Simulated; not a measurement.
```yaml
crystal:
  periodic: [false, false, false]
  atoms:
    - {symbol: P, position_ang: [-1.261781, 1.555851, -1.171745]}
    - {symbol: P, position_ang: [1.217315, -0.931317, -1.315441]}
    - {symbol: P, position_ang: [-1.474181, -1.295328, 0.935363]}
    - {symbol: P, position_ang: [0.985592, 1.198179, 1.534181]}
    - {symbol: B, position_ang: [-2.136936, 0.069218, -0.275947]}
    - {symbol: B, position_ang: [0.261618, -1.737255, 0.166275]}
    - {symbol: B, position_ang: [-0.397682, -0.011311, -1.900027]}
    - {symbol: B, position_ang: [0.311200, 1.938561, -0.117635]}
    - {symbol: B, position_ang: [1.922083, 0.261476, 0.075589]}
    - {symbol: B, position_ang: [-0.265150, -0.204338, 2.003303]}
    - {symbol: Cl, position_ang: [-3.849816, -0.124213, -0.658258]}
    - {symbol: Cl, position_ang: [1.140072, -3.015358, 1.029292]}
    - {symbol: Cl, position_ang: [-1.215504, -0.855952, -3.226342]}
    - {symbol: Cl, position_ang: [1.292766, 3.237866, -0.821854]}
    - {symbol: Cl, position_ang: [3.661859, 0.530758, 0.023967]}
    - {symbol: Cl, position_ang: [-0.191466, -0.616846, 3.719269]}
basis:
  gaussian: {orbitals: def2-TZVP, initial_orbitals: start.molden}
hamiltonian: {xc: pbe0, dispersion: d4}
scf: {omitted_lower_state_checks: [starts]}
output: {forces: true, orbitals: {seedname: orbitals}}
```

The file start.molden holds the orbitals of an earlier run on this structure, at another level or in another basis.

```sh
$ dft run in.yaml --threads 4 --pin off --events-out ev --progress --plain --max-ram 6963MiB
```

**Question.** Does this run fit into the memory that it is given?

**Answer.** No. It has 556 basis functions, and the program plans for 8 GiB where 7 GiB are given.

Run time: the PBE0-D4/def2-TZVP single point behind this (16 atoms in its input) lasted 23 s of wall time on 4 threads of Arm Neoverse V1. The host was shared, and the program was a development build.
